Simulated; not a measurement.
The gold ion Au4+, configuration [Xe] 4f14 5d6 6d1 (not the ground configuration).

Method: Dirac Kohn-Sham, B86b exchange with PBE correlation, spin-unpolarised, spherical densities, finite nucleus; open shells are shared between the two j in proportion to 2j + 1; Fermi nuclear charge, rms radius 5.4371 fm; computed with a radial shooting solver on a logarithmic mesh with Libxc functionals.

Energy parts (hartree):
| part | energy |
|---|---|
| total | -19039.7191 |
| kinetic | 21859.6071 |
| electron-nucleus | -47777.5355 |
| Hartree | 7242.7957 |
| exchange-correlation | -364.5864 |

Orbitals (lengths in bohr, moments of r in powers of bohr; <r^-3> diverges for s and p1/2; r(90%) holds 90 % of the orbital's charge):
| orbital | occ. | eigenvalue (hartree) | <r^-3> | <r^4> | r(90%) | <r> |
|---|---|---|---|---|---|---|
| 1s1/2 | 2 | -2964.860 | - | 4.251e-07 | 0.0308 | 0.01687 |
| 2s1/2 | 2 | -524.6045 | - | 0.00006190 | 0.110 | 0.07046 |
| 2p1/2 | 2 | -503.3089 | - | 0.00003677 | 0.0967 | 0.05798 |
| 2p3/2 | 4 | -435.8459 | 20510 | 0.00005697 | 0.108 | 0.06653 |
| 3s1/2 | 2 | -125.5388 | - | 0.002251 | 0.270 | 0.1833 |
| 3p1/2 | 2 | -115.9280 | - | 0.001962 | 0.261 | 0.1736 |
| 3p3/2 | 4 | -101.0401 | 4769 | 0.002710 | 0.283 | 0.1892 |
| 3d3/2 | 4 | -85.02903 | 832.8 | 0.001798 | 0.256 | 0.1648 |
| 3d5/2 | 6 | -81.82900 | 690.7 | 0.001981 | 0.263 | 0.1696 |
| 4s1/2 | 2 | -29.01408 | - | 0.05061 | 0.584 | 0.4069 |
| 4p1/2 | 2 | -24.90734 | - | 0.05402 | 0.595 | 0.4093 |
| 4p3/2 | 4 | -21.33718 | 1147 | 0.07393 | 0.643 | 0.4433 |
| 4d3/2 | 4 | -14.60483 | 179.6 | 0.08848 | 0.675 | 0.4518 |
| 4d5/2 | 6 | -13.93972 | 145.6 | 0.09731 | 0.691 | 0.4629 |
| 5s1/2 | 2 | -6.18098 | - | 1.285 | 1.31 | 0.9189 |
| 4f5/2 | 6 | -5.30562 | 30.35 | 0.1768 | 0.793 | 0.4939 |
| 4f7/2 | 8 | -5.16514 | 28.83 | 0.1871 | 0.804 | 0.5007 |
| 5p1/2 | 2 | -4.82953 | - | 1.763 | 1.42 | 0.9858 |
| 5p3/2 | 4 | -4.19541 | 201.8 | 2.469 | 1.54 | 1.073 |
| 5d3/2 | 2.4 | -2.30975 | 21.48 | 6.424 | 1.97 | 1.327 |
| 5d5/2 | 3.6 | -2.23170 | 17.22 | 7.121 | 2.02 | 1.362 |
| 6d3/2 | 0.4 | -0.88209 | 3.662 | 217.4 | 4.74 | 3.339 |
| 6d5/2 | 0.6 | -0.86858 | 3.030 | 230.9 | 4.81 | 3.392 |

The highest occupied level is 6d5/2 at -23.635 eV. The electron density at the nucleus is 2.144e+06 e/bohr^3. Summed over all electrons, <r^2> = 43.35 bohr^2, which gives a Langevin (diamagnetic) susceptibility term of -34.3 x 10^-6 cm^3/mol.

The run behind this took 0.14 s (wall time) on one thread (processor not recorded).
